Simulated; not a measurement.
Reaction (redistribution): `P[SeH]` + `C[O][Mo](=[O])([OH])([Cl])[Cl]` → `C[Se]P` + `[O]=[Mo]([OH])([OH])([Cl])[Cl]`

Calculated with an electronic-structure code (gas phase, PBE0-D4/def2-TZVP geometries, no zero-point term in ΔE). CCSD(T)/CBS is the MP2 limit (def2-TZVPP, def2-QZVPP) plus CCSD(T) − MP2 in def2-TZVPP, frozen cores. DFT in def2-TZVPP. B3LYP here is the variant with VWN-RPA as its local correlation; programs differ in this. def2 core potentials past Kr. For Mo, Se outer-core shells are correlated without core-valence functions, which leaves a few kJ/mol of doubt a bond. Scalar relativity is left out up to krypton. Each species was taken in one conformer, which may not be the lowest.

Problem. Is it downhill or uphill in electronic energy at CCSD(T)/CBS, and by how much? (Estimate.)

Solution. The program gave: Downhill: ΔE = -6.5 kcal/mol.

Problem. What do these levels give: PBE0-D4, B3LYP-D4, ωB97X-V, B2PLYP, B3LYP, HF/def2-TZVPP, MP2/def2-TZVPP, SCS-MP2/def2-TZVPP, CCSD(T)/def2-TZVPP, MP2/def2-QZVPP, MP2/CBS(def2), CCSD/CBS(def2)? (An estimate is asked.)

Solution. The program gave: PBE0-D4 -6.2, B3LYP-D4 -4.8, ωB97X-V -5.7, B2PLYP -5.4, B3LYP -5.3, HF/def2-TZVPP -4.7, MP2/def2-TZVPP -6.6, SCS-MP2/def2-TZVPP -6.1, CCSD(T)/def2-TZVPP -5.8, MP2/def2-QZVPP -7.0, MP2/CBS(def2) -7.3, CCSD/CBS(def2) -6.8 kcal/mol.

Largest T1 diagnostic among the species: 0.024, so the coupled-cluster value is less sure than usual.

In def2-TZVPP, CCSD(T) changes the Hartree–Fock value by −1.1 kcal/mol (the triples alone add +0.3 kcal/mol) and MP2 changes it by −1.9 kcal/mol.

Wall-clock times of runs on species here (5 to 11 atoms): PBE0-D4/def2-TZVPP single point (4 runs), 1.6 to 8 s each on 2 threads, plus one NVIDIA H100 GPU for one of the runs; PBE0-D4/def2-TZVP vibrational analysis (3 runs), 38 s to 2.2 min each on 2 threads, plus one NVIDIA H100 GPU for one of the runs. They ran on various AMD EPYC, Arm Neoverse and Intel Xeon processors. The hosts and some GPUs were shared, and the program was a development build.
